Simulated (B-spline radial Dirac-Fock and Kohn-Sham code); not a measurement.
# X-ray scattering factor of Bh⁹⁶⁺

System: Bh⁹⁶⁺, [Ne] 3s1 (predicted ground configuration).

Level of theory: relativistic Hartree-Fock (Dirac-Fock) wave functions, averaged over the configuration; a radial finite-basis atomic code. f₀ is the Fourier transform of the spherical electron density, S the Waller-Hartree incoherent function, and s = sin θ/λ.

| s (Å⁻¹) | f₀ | S |
| --- | --- | --- |
| 0 | 11.000 | 0.000 |
| 0.05 | 10.999 | 0.001 |
| 0.1 | 10.998 | 0.004 |
| 0.15 | 10.995 | 0.008 |
| 0.2 | 10.991 | 0.014 |
| 0.25 | 10.985 | 0.022 |
| 0.3 | 10.979 | 0.032 |
| 0.35 | 10.971 | 0.043 |
| 0.4 | 10.963 | 0.056 |
| 0.45 | 10.953 | 0.071 |
| 0.5 | 10.942 | 0.088 |
| 0.6 | 10.916 | 0.125 |
| 0.7 | 10.886 | 0.169 |
| 0.8 | 10.852 | 0.219 |
| 0.9 | 10.813 | 0.275 |
| 1 | 10.771 | 0.336 |
| 1.1 | 10.724 | 0.402 |
| 1.2 | 10.673 | 0.472 |
| 1.4 | 10.561 | 0.625 |
| 1.6 | 10.434 | 0.792 |
| 1.8 | 10.295 | 0.969 |
| 2 | 10.145 | 1.153 |
| 2.5 | 9.728 | 1.633 |
| 3 | 9.271 | 2.116 |
| 3.5 | 8.792 | 2.589 |
| 4 | 8.305 | 3.048 |
| 5 | 7.355 | 3.930 |
| 6 | 6.471 | 4.764 |

f₀ starts at the number of electrons, 11. The sum of ⟨r²⟩ over the electrons is 0.03189 bohr².

Values without a named source are computed, but for edge energies of neutral atoms, which are taken from tables.
